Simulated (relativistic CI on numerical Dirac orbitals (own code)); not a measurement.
Sensitivity of the levels of Bk⁴⁴⁺ to α and to the nuclear radius

Computed by Dirac-Coulomb-Breit CI, KLI orbitals optimised for each configuration, derivatives by finite differences, unscaled Slater integrals, QED left out (own radial code, finite nucleus).

CI space (outside the closed core [Kr] 4d10): 4f7.

With x = (α/α₀)² − 1 an excitation energy changes as ω = ω₀ + qx; K = 2q/ω₀ is the relative enhancement. Terms are leading LS components, so labels can repeat. The field-shift factor is F = δν/δ⟨r²⟩ for the transition from the lowest level.

Lowest level 4f7 6P°_7/2.

```csv
Level,ω₀ (cm⁻¹),q (cm⁻¹),F (GHz/fm²)
4f7 8S°_7/2,90290,111000,15.3
4f7 4D°_5/2,144698,112500,17
4f7 4H°_9/2,146328,103900,16.2
4f7 4K°_17/2,158796,101000,16.6
4f7 4H°_7/2,171061,136400,20.6
4f7 4H°_11/2,176271,112100,18.1
4f7 6P°_3/2,182620,138900,21.2
4f7 4H°_13/2,183131,109600,18.1
4f7 4G°_9/2,195157,114300,18.9
4f7 6I°_15/2,200864,125000,20.4
4f7 4D°_5/2,221752,134700,21.9
4f7 6G°_11/2,222115,117600,20.1
4f7 4D°_7/2,222752,201900,29.5
4f7 4H°_13/2,238305,116500,20.5
4f7 4G°_7/2,247622,130500,22.2
4f7 4D°_3/2,248641,144800,23.8
4f7 6D°_9/2,259318,224800,33.3
4f7 4D°_1/2,268373,143500,24.2
4f7 6I°_17/2,269335,229800,34.4
4f7 2G°_9/2,275289,135700,23.6
4f7 6P°_5/2,276623,233300,34.6
4f7 6I°_11/2,278397,233000,34.8
4f7 6D°_7/2,283661,244200,36.2
```

At this charge energies of transitions that change n are usually good to better than 1 %, and those within a shell (Δn = 0) to a few per cent.

Task: Which transition from the lowest level has the largest |K|?

Result: 4f7 8S°_7/2 at 90290 cm⁻¹, K = 2.46.
